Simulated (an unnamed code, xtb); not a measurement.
## CH4Cl2SiTe: 7 structures ranked

7 gas-phase structures of CH4Cl2SiTe, found in a search over its isomers (lower ones may exist). Each was relaxed with GFN2-xTB; where two conformers were screened, the lower at r2SCAN-D4/def2-SVP is listed:

A. `ClC[Te][SiH2]Cl`, a singlet
B. `C[Si](Cl)(Cl)[TeH]`, a singlet
C. `Cl[SiH2]C[Te]Cl`, a singlet
D. `C[Te][SiH](Cl)Cl`, a singlet
E. a singlet given by its coordinates
F. `C[Si@H](Cl)[Te]Cl`, a singlet
G. `Cl[SiH](Cl)C[TeH]`, a singlet

E (Å):

```tsv
atom	x (Å)	y (Å)	z (Å)
C	-0.8155	-1.2251	-0.3848
Cl	-3.6175	-0.1481	-2.3548
Cl	-2.2918	2.6944	-3.1730
Si	-1.7438	0.6867	-2.9309
Te	-1.0909	0.8974	-0.3664
H	-0.3835	-1.5466	-1.3260
H	-1.7925	-1.6774	-0.2698
H	-0.1858	-1.5240	0.4440
H	0.4873	1.1526	-0.7401
```

Close contacts (Å): C1–Te5 2.14, Cl2–Si4 2.13, Cl3–Si4 2.10, Si4–Te5 2.65, C1–H6 1.08, C1–H7 1.08, C1–H8 1.08, Te5–H9 1.64.

Problem. Make a reasoned guess at their ranking by r2SCAN-D4/def2-SVP single-point energy.

Solution. Calculated order at r2SCAN-D4/def2-SVP: B (0.0), D (13.3), G (25.3), F (26.9), E (51.3), C (51.4), A (54.5) kcal/mol. Less than 1 kcal/mol parts E and C, so the order within that pair means little.

Energies above the lowest of each column, in kcal/mol; the last columns are at B3LYP-D3(BJ)/def2-SVP geometries and were run for some of them only (a dash: not run or not comparable):

| structure | GFN2-xTB | HF/STO-3G | r2SCAN-D4/def2-SVP | B3LYP-D3(BJ)/def2-SVP | CCSD(T)/def2-SVP + ΔMP2/def2-TZVPP |
| --- | --- | --- | --- | --- | --- |
| B | 0.0 | 0.0 | 0.0 | 0.0 | 0.0 |
| D | 2.1 | 7.7 | 13.3 | 11.7 | 11.3 |
| G | 15.1 | 26.3 | 25.3 | – | – |
| F | 3.3 | 14.3 | 26.9 | – | – |
| E | 19.9 | 52.8 | 51.3 | – | – |
| C | 17.6 | 39.3 | 51.4 | – | – |
| A | 28.0 | 47.1 | 54.5 | – | – |

Every level run on B puts it lowest or level with the lowest. Some further structures that were screened fall inside this span and aren't listed. Flexible structures stand in one conformer each, not always the lowest. Frequencies (B3LYP-D3(BJ)/def2-SVP) were run for B, D alone. Atoms past krypton carry core potentials in the def2 sets, without spin–orbit terms. ΔMP2 is the change of the MP2 energy from the smaller to the larger basis.

Over these structures GFN2-xTB departs from r2SCAN-D4/def2-SVP by 10.6 kcal/mol on average once a common shift is removed. The r2SCAN-D4/def2-SVP energy: about 2.7 s on a shared host (unnamed code).

Hardware used for the timed runs behind this: 2 threads of Intel Xeon Platinum 8259CL (Skylake/Cascade Lake). The machines were shared with other jobs. The unnamed code was a development build.
